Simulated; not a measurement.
Results of a calculation; reference values are marked as such.
The bohrium anion Bh-, 108 electrons, occupied as [Rn] 5f14 6d6 7s2.

Code: a radial shooting solver on a logarithmic mesh with Libxc functionals. Model: scalar-relativistic Kohn-Sham, LDA (Slater exchange, Perdew-Wang correlation), spin-unpolarised, spherical densities, point nucleus; hard spherical wall at 15 bohr.

Energy parts (eV):
| part | energy |
|---|---|
| total | -1130611.54 |
| kinetic | 1458627.67 |
| electron-nucleus | -2981848.23 |
| Hartree | 409126.24 |
| exchange-correlation | -16517.23 |

Orbitals (lengths in bohr, moments of r in powers of bohr; <r^-3> diverges for s and p1/2):
[
 {"orbital": "1s", "occ.": "2", "eigenvalue (eV)": "-170662.2", "<1/r>": "169.6", "<r^-3>": "-", "<r^4>": "8.180e-08"},
 {"orbital": "2s", "occ.": "2", "eigenvalue (eV)": "-33973.87", "<1/r>": "39.92", "<r^-3>": "-", "<r^4>": "0.00001029"},
 {"orbital": "2p", "occ.": "6", "eigenvalue (eV)": "-26193.57", "<1/r>": "29.46", "<r^-3>": "93400", "<r^4>": "0.00001162"},
 {"orbital": "3s", "occ.": "2", "eigenvalue (eV)": "-8972.083", "<1/r>": "14.34", "<r^-3>": "-", "<r^4>": "0.0003650"},
 {"orbital": "3p", "occ.": "6", "eigenvalue (eV)": "-6885.134", "<1/r>": "11.50", "<r^-3>": "24100", "<r^4>": "0.0005126"},
 {"orbital": "3d", "occ.": "10", "eigenvalue (eV)": "-5520.099", "<1/r>": "10.43", "<r^-3>": "2256", "<r^4>": "0.0004078"},
 {"orbital": "4s", "occ.": "2", "eigenvalue (eV)": "-2483.744", "<1/r>": "6.271", "<r^-3>": "-", "<r^4>": "0.006911"},
 {"orbital": "4p", "occ.": "6", "eigenvalue (eV)": "-1808.538", "<1/r>": "5.188", "<r^-3>": "6846", "<r^4>": "0.01080"},
 {"orbital": "4d", "occ.": "10", "eigenvalue (eV)": "-1288.816", "<1/r>": "4.659", "<r^-3>": "600.0", "<r^4>": "0.01315"},
 {"orbital": "4f", "occ.": "14", "eigenvalue (eV)": "-787.3889", "<1/r>": "4.312", "<r^-3>": "140.3", "<r^4>": "0.01241"},
 {"orbital": "5s", "occ.": "2", "eigenvalue (eV)": "-604.6608", "<1/r>": "2.948", "<r^-3>": "-", "<r^4>": "0.1042"},
 {"orbital": "5p", "occ.": "6", "eigenvalue (eV)": "-382.9788", "<1/r>": "2.436", "<r^-3>": "1888", "<r^4>": "0.1873"},
 {"orbital": "5d", "occ.": "10", "eigenvalue (eV)": "-198.2031", "<1/r>": "2.065", "<r^-3>": "142.7", "<r^4>": "0.3382"},
 {"orbital": "6s", "occ.": "2", "eigenvalue (eV)": "-91.4912", "<1/r>": "1.288", "<r^-3>": "-", "<r^4>": "2.138"},
 {"orbital": "6p", "occ.": "6", "eigenvalue (eV)": "-36.8552", "<1/r>": "0.9788", "<r^-3>": "323.9", "<r^4>": "5.977"},
 {"orbital": "5f", "occ.": "14", "eigenvalue (eV)": "-29.0792", "<1/r>": "1.575", "<r^-3>": "21.56", "<r^4>": "1.219"},
 {"orbital": "7s", "occ.": "2", "eigenvalue (eV)": "-1.4448", "<1/r>": "0.4135", "<r^-3>": "-", "<r^4>": "219.4"},
 {"orbital": "6d", "occ.": "6", "eigenvalue (eV)": "1.9448", "<1/r>": "0.5466", "<r^-3>": "9.111", "<r^4>": "231.4"},
 {"orbital": "7p", "occ.": "0", "eigenvalue (eV)": "2.7869", "<1/r>": "0.1545", "<r^-3>": "3.265", "<r^4>": "6488"},
 {"orbital": "7d", "occ.": "0", "eigenvalue (eV)": "3.8770", "<1/r>": "0.1242", "<r^-3>": "0.4868", "<r^4>": "11910"},
 {"orbital": "6f", "occ.": "0", "eigenvalue (eV)": "4.7307", "<1/r>": "0.1009", "<r^-3>": "0.001391", "<r^4>": "13650"}
]

The highest occupied level is 6d at 1.945 eV. Summed over all electrons, <r^2> = 109.7 bohr^2, which gives a Langevin (diamagnetic) susceptibility term of -86.9 x 10^-6 cm^3/mol. The pressure on the wall is 0.00227 GPa.

Run time: the calculation behind this took 0.27 s on one thread (processor not recorded).
